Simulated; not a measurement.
A set of 12 reactions (redistribution), with CCSD(T)/CBS values in kJ/mol:

| reaction | ΔE |
| --- | --- |
| `C[SiH2][SiH](N)O` + `N[SiH2]C(O)F` → `C[SiH2]C(O)F` + `N[SiH2][SiH](N)O` | 14.8 |
| `[OH][GeH2][CH2][SiH](O)F` + `[SiH3][SiH2]Br` → `O[SiH](F)[SiH2]Br` + `[OH][GeH2][CH2][SiH3]` | 45.8 |
| `CO[Si](C)(N)Br` + `[OH][Ga]([Br])[O][SiH3]` → `CO[Si](C)(N)O` + `[SiH3][O][Ga]([Br])[Br]` | -65.7 |
| `C=[CH][GeH2][CH2]F` + `C[SiH]([SiH3])I` → `C=[CH][GeH2][SiH3]` + `C[SiH](I)CF` | -28.2 |
| `O[SiH2][GeH2][OH]` + `Cl[C@@H]1[SiH2][C@H]1Cl` → `[OH][GeH2][SiH](O)Cl` + `ClC1C[SiH2]1` | -190.0 |
| `N[SiH](Cl)BO` + `NB(F)[TeH]` → `N[SiH](Cl)BF` + `NB(O)[TeH]` | 29.7 |
| `[SiH3][O][In]([Cl])[O][SiH3]` + `[OH][Al]([F])[F]` → `[OH][In]([Cl])[O][SiH3]` + `[F][Al]([F])[O][SiH3]` | -5.9 |
| `C[SiH2]S[SiH2]Cl` + `CC1=CB(F)C1` → `C[SiH2]S[SiH2]F` + `CC1=CB(Cl)C1` | 2.1 |
| `NC#[C][GeH3]` + BH₃ → GeH₄ + `BC#CN` | -67.3 |
| `C=[CH][GeH2][CH2]F` + `BBr` → `F[CH2][GeH3]` + `C=CBBr` | -41.2 |
| `[SiH3][CH2][AlH][CH2]Cl` + `[AlH2][O]CS[SiH3]` → `[SiH3][CH2][AlH][S][SiH3]` + `[AlH2][O]CCCl` | -119.1 |
| `BN(C)[SiH2][SiH3]` + `FBN[SiH3]` → `BN(C)[SiH3]` + `FBN([SiH3])[SiH3]` | -45.7 |

Gas-phase electronic energies from the program, PBE0-D4/def2-TZVP geometries. CBS: MP2 limit from def2 TZ/QZ plus the TZ coupled-cluster correction, frozen cores. This one scheme is used for every species. Functionals use def2-TZVPP. B3LYP here is the variant with VWN-RPA as its local correlation; programs differ in this. def2 core potentials past Kr. For Br, Ga, Ge, I, In, Te outer-core shells are correlated without core-valence functions, which leaves a few kJ/mol of doubt a bond. Scalar relativity is left out up to krypton. One conformer a species, not always the lowest. Close contacts that the SMILES don't draw, and that count in the energies: Cl···Al 2.48 Å in `[SiH3][CH2][AlH][CH2]Cl`; S···Al 2.50 Å in `[AlH2][O]CS[SiH3]`.

(1) Give the mean, mean absolute and largest difference (level minus CCSD(T)/CBS, kJ/mol) for: B3LYP-D4, ωB97X-V, ωB97M-V, PBE, r2SCAN, PBE0, B3LYP, MP2/def2-TZVPP, CCSD(T)/def2-TZVPP, HF/def2-QZVPP, SCS-MP2/def2-QZVPP, HF/CBS(def2), MP2/CBS(def2), CCSD/CBS(def2). (Best estimate.)

The largest T1 diagnostic in the set is 0.015, for `BC#CN` (customary mark 0.02).

CCSD(T)/CBS is a level of theory with its own doubt, and the functionals carry their triple-zeta basis error, so these figures describe this set and don't rank the functionals.

## Answers

(1) The program gave:
```json
{"level": "B3LYP-D4", "mean": "-2.3", "mean absolute": "4.1", "largest": "-22.7"}
{"level": "ωB97X-V", "mean": "0.0", "mean absolute": "2.0", "largest": "-7.4"}
{"level": "ωB97M-V", "mean": "-1.2", "mean absolute": "3.6", "largest": "-11.9"}
{"level": "PBE", "mean": "0.9", "mean absolute": "9.8", "largest": "-35.8"}
{"level": "r2SCAN", "mean": "-1.6", "mean absolute": "6.8", "largest": "-29.3"}
{"level": "PBE0", "mean": "-0.2", "mean absolute": "6.5", "largest": "-24.4"}
{"level": "B3LYP", "mean": "-3.1", "mean absolute": "5.7", "largest": "-25.0"}
{"level": "MP2/def2-TZVPP", "mean": "0.0", "mean absolute": "2.8", "largest": "9.1"}
{"level": "CCSD(T)/def2-TZVPP", "mean": "0.7", "mean absolute": "1.4", "largest": "3.2"}
{"level": "HF/def2-QZVPP", "mean": "-6.6", "mean absolute": "8.0", "largest": "-34.3"}
{"level": "SCS-MP2/def2-QZVPP", "mean": "-0.7", "mean absolute": "3.3", "largest": "10.9"}
{"level": "HF/CBS(def2)", "mean": "-6.7", "mean absolute": "8.1", "largest": "-34.3"}
{"level": "MP2/CBS(def2)", "mean": "-0.7", "mean absolute": "2.8", "largest": "-8.1"}
{"level": "CCSD/CBS(def2)", "mean": "-1.0", "mean absolute": "1.5", "largest": "-7.8"}
```

Wall-clock times of runs on species here (4 to 15 atoms): PBE0-D4/def2-TZVPP single point (47 runs), 0.45 to 18 s each on 2 to 4 threads, plus one NVIDIA H100 GPU for 3 of the runs; wB97X-V/def2-TZVPP single point (47 runs), 1.3 to 36 s each on 2 to 4 threads, plus one NVIDIA H100 GPU for 3 of the runs; wB97M-V/def2-TZVPP single point (47 runs), 1.5 to 50 s each on 2 to 4 threads, plus one NVIDIA H100 GPU for 3 of the runs; MP2/def2-QZVPP single point (44 runs), 2.8 to 52 s each on 2 to 4 threads, plus one NVIDIA H100 GPU for 7 of the runs; CCSD(T)/def2-QZVPP single point (3 runs), 4.6 to 42 s each on 2 threads; PBE0-D4/def2-TZVP vibrational analysis (29 runs), 3.5 s to 5.4 min each on 2 to 4 threads, plus one NVIDIA H100 GPU for 2 of the runs. They ran on various AMD EPYC, Arm Neoverse and Intel Xeon processors (where recorded). Some hosts and some GPUs were shared, so the times are rough. The program was a development build.
